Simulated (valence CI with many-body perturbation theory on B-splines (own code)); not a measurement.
Results of a calculation; reference values are marked as such.
Rg⁸⁺: what the settings do

Method: configuration interaction combined with many-body perturbation theory (CI+MBPT): three valence electrons over a frozen Dirac-Fock core [Rn] 5f14, a basis of 6 s, 6 p, 5 d, 5 f, 1 g functions for each j, with the one-electron correlation potential Σ1, the two-electron term Σ2, the three-electron term Σ3, Breit, model QED; selected CI, second order for the rest, scaled by the run's own slope (own B-spline code, finite nucleus).

No measured spectrum was set against this ion. As an estimate, terms of the open shell hold to 2 to 4 % of their energy, and close levels can change places; different configurations can be misplaced against each other by 1,000 to 8,000 cm⁻¹. Only levels of the ground parity were solved; by the run's estimate the other parity begins above the list, which can be wrong where configurations are misplaced. The start configuration was taken from a lighter ion of the sequence.

The reference run has the lowest level (6d3/2^3) J=3/2 and an ionisation energy of 116.759 eV. Its largest variational space holds 3493 state functions.

Levels are named by their leading jj configuration (3d3/2^4 stands for four electrons in 3d with j = 3/2), which in mixed levels can hold well under half, so a name can repeat and another be missing. Letters in brackets count levels of one name in rising energy.

Changed runs:
A. scale of Σ1 1 → 0; scale of Σ2 1 → 0; three-electron term on → off; selection threshold (hartree) 2e-08 → 1e-05
B. Breit term on → off
C. highest l in the core sums 6 → 5
D. scale of Σ2 1 → 3 (bad on purpose)

Excitation energies of the reference run in cm⁻¹, and shifts in cm⁻¹:

```csv
Level,Reference,A,B,C,D
(6d3/2^2 6d5/2) J=5/2 [a],26768,-2674,+409,+125,+929
(6d3/2^2 6d5/2) J=3/2,32511,-2609,+380,+117,+648
(6d3/2^2 6d5/2) J=7/2,35793,-2969,+443,+135,+1141
(6d3/2^2 6d5/2) J=1/2,36709,-2649,+392,+121,+471
(6d3/2^2 6d5/2) J=9/2,37385,-2784,+423,+128,+1089
(6d3/2^2 6d5/2) J=5/2 [b],55535,-3352,+481,+139,+563
(6d3/2 6d5/2^2) J=7/2 [a],62780,-5635,+800,+251,+2578
(6d3/2 6d5/2^2) J=9/2,66592,-5662,+839,+257,+2265
(6d3/2 6d5/2^2) J=3/2 [a],70242,-6056,+795,+257,+3059
(6d3/2 6d5/2^2) J=1/2,70994,-6133,+796,+268,+2982
(6d3/2 6d5/2^2) J=11/2,76068,-5534,+843,+256,+2032
(6d3/2 6d5/2^2) J=5/2 [a],76487,-4813,+751,+228,+948
Ionisation energy (eV),116.759,-2.632,+0.060,+0.175,+1.821
```

Run times: 5 timed runs behind this took 74 to 81 s of wall time each (median 80 s), on one thread of Arm Neoverse V1. The hosts were shared with other jobs, which can slow a run.
